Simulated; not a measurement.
Results of a calculation; reference values are marked as such.
All-electron atom: the curium ion Cm51+ in [Kr] 4d9. Level of theory: Dirac Kohn-Sham, relativistic LDA (MacDonald-Vosko exchange, VWN5 correlation), spin-unpolarised, spherical densities, finite nucleus; open shells fill j = l - 1/2 first; Fermi nuclear charge, rms radius 5.8153 fm (a radial shooting solver on a logarithmic mesh with Libxc functionals).

Radial electron density D(r) = 4 pi r^2 rho(r):

| r (bohr) | D(r) (e/bohr) |
|---|---|
| 0.0009808 | 27.80 |
| 0.001115 | 32.60 |
| 0.001267 | 38.09 |
| 0.00144 | 44.31 |
| 0.001624 | 50.83 |
| 0.001845 | 58.56 |
| 0.002097 | 67.05 |
| 0.002384 | 76.26 |
| 0.002709 | 86.08 |
| 0.003079 | 96.34 |
| 0.003472 | 106.1 |
| 0.003946 | 116.5 |
| 0.004485 | 126.3 |
| 0.005097 | 135.2 |
| 0.005793 | 142.6 |
| 0.006584 | 148.1 |
| 0.007423 | 151.0 |
| 0.008437 | 151.8 |
| 0.009589 | 150.0 |
| 0.0109 | 146.1 |
| 0.01239 | 141.1 |
| 0.01397 | 136.5 |
| 0.01587 | 133.2 |
| 0.01804 | 133.0 |
| 0.0205 | 137.1 |
| 0.0233 | 145.8 |
| 0.02649 | 158.0 |
| 0.02986 | 170.5 |
| 0.03394 | 181.7 |
| 0.03858 | 187.3 |
| 0.04384 | 185.3 |
| 0.04983 | 176.4 |
| 0.05664 | 164.1 |
| 0.06386 | 154.8 |
| 0.07258 | 152.3 |
| 0.08249 | 158.8 |
| 0.09375 | 169.9 |
| 0.1066 | 176.4 |
| 0.1201 | 170.3 |
| 0.1365 | 148.3 |
| 0.1552 | 117.1 |
| 0.1764 | 89.61 |
| 0.2005 | 76.42 |
| 0.2278 | 77.79 |
| 0.2569 | 83.35 |
| 0.292 | 82.15 |
| 0.3318 | 68.46 |
| 0.3771 | 46.67 |
| 0.4286 | 25.53 |
| 0.4872 | 11.01 |
| 0.5493 | 3.950 |
| 0.6243 | 1.004 |
| 0.7096 | 0.1858 |
| 0.8064 | 0.02412 |
| 0.9166 | 0.002102 |
| 1.042 | 0.0001169 |

D(r) has 4 maxima, at r = 0.00817, 0.0398, 0.107, 0.272 bohr, and minima at 0.0171, 0.0703, 0.210 bohr, inside which lie 2.09, 10.92, 29.24 electrons.

Run time: the run behind this needed 0.11 s on one thread (processor not recorded).
